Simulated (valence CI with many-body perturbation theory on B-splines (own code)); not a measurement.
Values are calculated unless marked as measured or tabulated.
## Level structure of Pa LXXVIII

Method: valence CI with perturbative core correlation (CI+MBPT): four valence electrons over a frozen Dirac-Fock core [Ne], radial functions for each j: 11 s, 11 p, 10 d, 8 f, 5 g, 2 h, with the one-electron correlation potential Σ1 (screened to all orders), the two-electron term Σ2, the three-electron term Σ3, Breit, model QED; selected single and double excitations, second order for the rest, scaled by the run's own slope (own B-spline code, finite nucleus).

No measured spectrum was set against this ion. As an estimate, large intervals hold to a few tenths of a per cent, small ones and those within an open d or f shell to about a per cent. Among the levels kept, up to 600 cm⁻¹ of a level comes from second order outside the variational space, and about a tenth of that is noise between levels of different J, which matters for small intervals.

Levels 136 to 165 of 165, with energies above the lowest level, (3s^2 3p1/2^2) J=0. "Leading %" is the weight of the configuration and term that name the level; weights of strongly mixed levels are sums over their largest components and can fall short, so below about 35 % the name and the second component can differ from the true leading terms, or belong to a minority configuration. In the jj column 3d3/2^4 stands for four electrons in 3d with j = 3/2.

| No. | Configuration | Term | J | E (eV) | Leading % | Second component | Leading jj |
| --- | --- | --- | --- | --- | --- | --- | --- |
| 136 | 3s 3p2 3d | 3P | 0 | 3695.9 | 67 | 28 % 3s 3p2 3d 1S | 3s 3p3/2^2 3d5/2 (96 %) |
| 137 | 3s 3p2 3d | 3P | 1 | 3704.7 | 43 | 19 % 3s 3p2 3d 3S | 3s 3p3/2^2 3d5/2 (98 %) |
| 138 | 3s 3p2 3d | 3D | 3 | 3705.8 | 42 | 20 % 3s 3p2 3d 1F | 3s 3p3/2^2 3d5/2 (99 %) |
| 139 | 3p3 3d | 3F° | 2 | 3718.6 | 39 | 18 % 3p3 3d 3D° | 3p1/2 3p3/2^2 3d3/2 (83 %) |
| 140 | 3p3 3d | 5D° | 1 | 3725.3 | 40 | 38 % 3p3 3d 3D° | 3p1/2 3p3/2^2 3d3/2 (91 %) |
| 141 | 3s 3p2 3d | 3D | 3 | 3728.2 | 74 | 6 % 3s 3p2 3d 3F | 3s 3p3/2^2 3d5/2 (99 %) |
| 142 | 3s 3p2 3d | 3P | 2 | 3728.6 | 33 | 30 % 3s 3p2 3d 3D | 3s 3p3/2^2 3d5/2 (97 %) |
| 143 | 3p3 3d | 5D° | 0 | 3732.1 | 49 | 21 % 3p3 3d 3P° | 3p1/2 3p3/2^2 3d3/2 (90 %) |
| 144 | 3s 3p2 3d | 3F | 4 | 3733.1 | 61 | 17 % 3s 3p2 3d 1G | 3s 3p3/2^2 3d5/2 (99 %) |
| 145 | 3p3 3d | 3F° | 3 | 3736.6 | 32 | 29 % 3p3 3d 3G° | 3p1/2 3p3/2^2 3d3/2 (92 %) |
| 146 | 3p3 3d | 3G° | 4 | 3739.5 | 43 | 34 % 3p3 3d 1G° | 3p1/2 3p3/2^2 3d3/2 (86 %) |
| 147 | 3s 3p2 3d | 3D | 3 | 3745.8 | 51 | 18 % 3s 3p2 3d 1F | 3s 3p3/2^2 3d5/2 (99 %) |
| 148 | 3s 3p2 3d | 1D | 2 | 3747.5 | 45 | 28 % 3s 3p2 3d 3D | 3s 3p3/2^2 3d5/2 (98 %) |
| 149 | 3p3 3d | 5D° | 2 | 3757.4 | 21 | 12 % 3p3 3d 1D° | 3p1/2 3p3/2^2 3d3/2 (63 %) |
| 150 | 3s 3p 3d2 | 5D° | 1 | 3759.4 | 23 | 14 % 3p3 3d 3P° | 3s 3p3/2 3d3/2^2 (61 %) |
| 151 | 3s 3p2 3d | 1P | 1 | 3764.0 | 36 | 29 % 3s 3p2 3d 3P | 3s 3p3/2^2 3d5/2 (98 %) |
| 152 | 3p3 3d | 3F° | 2 | 3766.0 | 54 | 15 % 3p3 3d 1D° | 3p1/2 3p3/2^2 3d3/2 (78 %) |
| 153 | 3p3 3d | 3D° | 3 | 3766.1 | 16 | 13 % 3p3 3d 1F° | 3p1/2 3p3/2^2 3d3/2 (59 %) |
| 154 | 3s 3p2 3d | 1D | 2 | 3779.7 | 34 | 26 % 3s 3p2 3d 3P | 3s 3p3/2^2 3d5/2 (97 %) |
| 155 | 3s 3p 3d2 | 5D° | 0 | 3780.5 | 69 | 20 % 3s 3p 3d2 3P° | 3s 3p3/2 3d3/2^2 (91 %) |
| 156 | 3s 3p 3d2 | 5F° | 3 | 3789.4 | 16 | 15 % 3s 3p 3d2 5G° | 3s 3p3/2 3d3/2^2 (75 %) |
| 157 | 3p3 3d | 3S° | 1 | 3791.1 | 16 | 14 % 3p3 3d 3P° | 3p1/2 3p3/2^2 3d3/2 (62 %) |
| 158 | 3s 3p 3d2 | 3F° | 4 | 3794.9 | 25 | 23 % 3s 3p 3d2 3G° | 3s 3p3/2 3d3/2^2 (86 %) |
| 159 | 3s 3p 3d2 | 5F° | 2 | 3795.2 | 18 | 12 % 3p3 3d 3D° | 3s 3p3/2 3d3/2^2 (60 %) |
| 160 | 3p3 3d | 3D° | 1 | 3802.6 | 23 | 18 % 3s 3p 3d2 5D° | 3p1/2 3p3/2^2 3d3/2 (67 %) |
| 161 | 3s 3p 3d2 | 3P° | 2 | 3825.4 | 26 | 17 % 3s 3p 3d2 5P° | 3s 3p3/2 3d3/2^2 (77 %) |
| 162 | 3s 3p 3d2 | 3D° | 1 | 3840.1 | 34 | 12 % 3s 3p 3d2 1P° | 3s 3p3/2 3d3/2^2 (80 %) |
| 163 | 3s 3p 3d2 | 3F° | 2 | 3842.2 | 41 | 14 % 3s 3p 3d2 1D° | 3s 3p3/2 3d3/2^2 (86 %) |
| 164 | 3s 3p 3d2 | 3G° | 3 | 3848.5 | 34 | 13 % 3s 3p 3d2 1F° | 3s 3p3/2 3d3/2^2 (78 %) |
| 165 | 3s 3p 3d2 | 3P° | 1 | 3884.2 | 20 | 17 % 3s 3p 3d2 3D° | 3s 3p3/2 3d3/2^2 (80 %) |

Cost: the run behind this took 66 s on one thread of AMD EPYC 9R45 (Zen 5). The host was shared with other jobs, which can slow a run.
